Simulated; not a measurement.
C II, configuration [He] 2s1 2p1 3s1 (not the ground configuration). Method: scalar-relativistic Kohn-Sham, LDA (Slater exchange, Perdew-Wang correlation), spin-unpolarised, spherical densities, point nucleus; computed with a radial shooting solver on a logarithmic mesh with Libxc functionals.

Unscreened Slater integrals over Kohn-Sham orbitals (eV). Empty in this configuration: 3p.

integral     value
F0(3s,3s)   5.8929
F0(3s,2p)   7.6923
G1(3s,2p)  0.67886
F0(3s,2s)   7.6641
G0(3s,2s)  0.52697
F0(3s,1s)   8.5893
G0(3s,1s)  0.27674
F0(3s,3p)   5.6243
G1(3s,3p)   3.7597
F0(2p,2p)   18.341
F2(2p,2p)   8.5335
F0(2p,2s)   17.945
G1(2p,2s)   10.980
F0(2p,1s)   25.668
G1(2p,1s)   3.0493
F0(2p,3p)   7.2206
F2(2p,3p)   1.4941
G0(2p,3p)  0.61828
G2(2p,3p)  0.63233
F0(2s,2s)   17.722
F0(2s,1s)   24.950
G0(2s,1s)   2.0025
F0(2s,3p)   7.1710
G1(2s,3p)  0.52291
F0(1s,1s)   94.405
F0(1s,3p)   8.1146
G1(1s,3p)  0.43164
F0(3p,3p)   5.3965
F2(3p,3p)   2.7799

Derived for the open shells (J is the average intra-shell exchange parameter used in DFT+U). 2p: J = F2/5 = 1.707 eV.

Cost: the calculation behind this took 0.08 s (wall time) on one thread of Arm Neoverse N1. The host was shared with other jobs.
